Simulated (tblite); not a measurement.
Compound: C₄HClF₃N (charge +1 and doublet state).
Bonds: N1–C2 (triple), C2–C3, C3–Cl4, C3–C5, C5–C6, C6–F7, C6–F8, C6–F9. Hydrogens: H10 on C5.

Structure optimised with GFN2-xTB, isolated species. This method treats the open shell by occupation alone, without spin polarisation.

(1) What internal coordinates does the optimisation give?

## Answers

(1) 
```tsv
bond	length (Å)	order
N1≡C2	1.137	triple
C2–C3	1.437	single
C3–Cl4	1.698	single
C3–C5	1.345	single
C5–C6	1.535	single
C6–F7	1.315	single
C6–F8, C6–F9	1.330	single
C5–H10	1.087	single
```

Bonds in one row agree within 0.01 Å and their mean is given. Orders are formal, as drawn. A selection of angles:
```tsv
angle	degrees
N1–C2–C3	176.8
C2–C3–Cl4	113.8
C2–C3–C5	117.7
Cl4–C3–C5	128.4
C3–C5–C6	123.7
C5–C6–F7	111.1
C5–C6–F9	106.6
F7–C6–F8	109.2
F8–C6–F9	108.2
```

Dihedral angles: C2–C3–C5–C6 173° (antiperiplanar); C3–C5–C6–F7 -139° (anticlinal). The mirror-image conformer, all signs reversed, is as good.

The C–C distances run from 1.345 Å (C3–C5, drawn single) to 1.535 Å (C5–C6, drawn single), a spread of 0.190 Å. C5 (carbon bonded to 2 C and H) is planar (angles 123.7°, 122.7° and 113.6°, sum 360.0°, 0.00 Å off the plane of its three neighbours). Of the pairs four or more bonds apart, Cl4···F8 is among the closest relative to their van der Waals radii: 2.79 Å, 87 % of the sum of Bondi's values. C3 (carbon bonded to 2 C and Cl) is planar (angles 128.4°, 117.7° and 113.8°, sum 360.0°, 0.01 Å off the plane of its three neighbours).

Point group: C1 (no symmetry element, even within 0.4 Å). Its GFN2-xTB frequencies are all real (lowest 19 cm⁻¹). 3 starts were optimised and ended at 0.00, 0.01 and 2.13 kcal/mol (GFN2-xTB); the lowest of these is shown.

These are computed values.

Wall time of the runs with 10 atoms in the input: GFN2-xTB harmonic vibrations run, 0.28 s; GFN2-xTB geometry optimisation, 0.78 s. They ran on one thread of Arm Neoverse V2. The times give a sense of scale, and aren't a controlled comparison. The hosts were shared with other jobs.
